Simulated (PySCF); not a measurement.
CH$_{5}$Si (SMILES [CH2][SiH3]), doublet, at a GFN2-xTB geometry; DF-MP2/def2-SVP (PySCF).

This input is right and runs as meant.

The PySCF input:
```python
from pyscf import gto, scf, mp

mol = gto.M(
    atom='''
C    -0.017114    0.138611   -1.259453
Si    0.007741   -0.066092    0.572412
H    -0.929594    0.229158   -1.822280
H     0.880094    0.207405   -1.849264
H     0.033502    1.243348    1.244482
H    -1.197921   -0.778685    1.002944
H     1.208229   -0.807607    0.967066
''',
    basis='def2-svp',
    charge=0,
    spin=1,
    verbose=3,
)

mf = scf.UHF(mol)
mf = mf.density_fit(auxbasis='def2-universal-jkfit')
mf.kernel()

pt = mp.MP2(mf, frozen=6)
pt.kernel()
print('E(MP2) = %.10f' % pt.e_tot)
```

It converges to -329.76322 Eh.

Edit:
```diff
-pt = mp.MP2(mf, frozen=6)
+pt = mp.MP2(mf)
 pt.kernel()
+pt.frozen = 6
 print('E(MP2) = %.10f' % pt.e_tot)
```

Task: What does the program do after this edit?

Result: frozen was set behind kernel(). The run ends without an error, but with the wrong result: -329.77553 Eh against -329.76322 Eh for the correct input (-7.73 kcal/mol). Signs: MP2 correlation energy -0.2331 Eh in place of -0.2208 Eh.

Edit:
```diff
-pt = mp.MP2(mf, frozen=6)
+pt = mp.MP2(mf)
 pt.kernel()
```

Task: What happens when this is run?

Result: frozen was left out, so core electrons are correlated in a valence basis. The run ends without an error, but with the wrong result: -329.77553 Eh against -329.76322 Eh for the correct input (-7.73 kcal/mol). Signs: MP2 correlation energy -0.2331 Eh in place of -0.2208 Eh.

Edit:
```diff
-pt = mp.MP2(mf, frozen=6)
-pt.kernel()
+pt = mp.MP2(mf)
+pt.kernel(6)
 print('E(MP2) = %.10f' % pt.e_tot)
```

Task: What happens when this is run?

Result: The core count was passed to kernel() in place of the constructor. The run ends without an error, but with the wrong result: -329.77553 Eh against -329.76322 Eh for the correct input (-7.73 kcal/mol). Signs: MP2 correlation energy -0.2331 Eh in place of -0.2208 Eh.
